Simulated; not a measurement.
Values are calculated unless marked as measured or tabulated.
1s eigenvalue (eV) across the periodic table, neutral atoms in their NIST ground configurations, period by period with the f blocks last; some elements are not shown. Level of theory: scalar-relativistic Kohn-Sham, r2SCAN, spin-polarised, spherical densities, finite nucleus; open shells are filled with parallel spins first (spin-orbit coupling, left out, can overturn this in heavy ions); meta-GGA in the generalised Kohn-Sham scheme; Fermi nuclear charge, rms radius of each element as measured or else 0.836 A^(1/3) + 0.57 fm (a radial shooting solver on a logarithmic mesh with Libxc functionals).

He -16.537
Li -53.287  Be -108.64  B -183.83  C -277.16  N -388.87  O -520.54  F -670.08  Ne -837.82
Mg -1268.9  Al -1521.4  Si -1797.1  P -2096.1  S -2419.3  Cl -2765.9  Ar -3135.9
K -3538.9  Ca -3967.5  Sc -4416.4  Ti -4888.9  V -5385.5  Cr -5901.5  Mn -6451.7  Fe -7022.7  Co -7618.3  Ni -8238.6  Cu -8878.4  Zn -9554.3  Ga -10260  Ge -10992  As -11751  Se -12538  Br -13353  Kr -14194
Rb -15071  Sr -15976  Zr -17866  Nb -18850  Mo -19865  Tc -20913  Ru -21983  Rh -23085  Pd -24214  Ag -25379  Cd -26576  In -27806  Sn -29067  Sb -30360  Te -31684  I -33042  Xe -34431
Cs -35859  Ba -37321  Lu -63313  Hf -65354  Ta -67437  W -69562  Re -71730  Os -73942  Ir -76199  Pt -78497  Au -80843  Hg -83240  Tl -85687  Pb -88182  Bi -90727  Po -93323  At -95972  Rn -98669
Fr -101430  Ra -104240  Lr -153910  Rf -157810  Db -161790  Sg -165870  Bh -170040  Hs -174300
La -38814  Ce -40333  Pr -41880  Pm -45088  Sm -46744  Eu -48436  Gd -50170  Dy -53730  Ho -55568  Er -57444  Tm -59359  Yb -61313
Ac -107110  Th -110040  Pa -113020  U -116050  Np -119160  Pu -122310  Am -125540  Cm -128840  Bk -132200  Cf -135630  Es -139140  Fm -142710  Md -146360  No -150100

Cost: 103 timed runs behind this needed 0.08 to 4.2 s of wall time each (median 0.24 s), on one thread (processor not recorded).
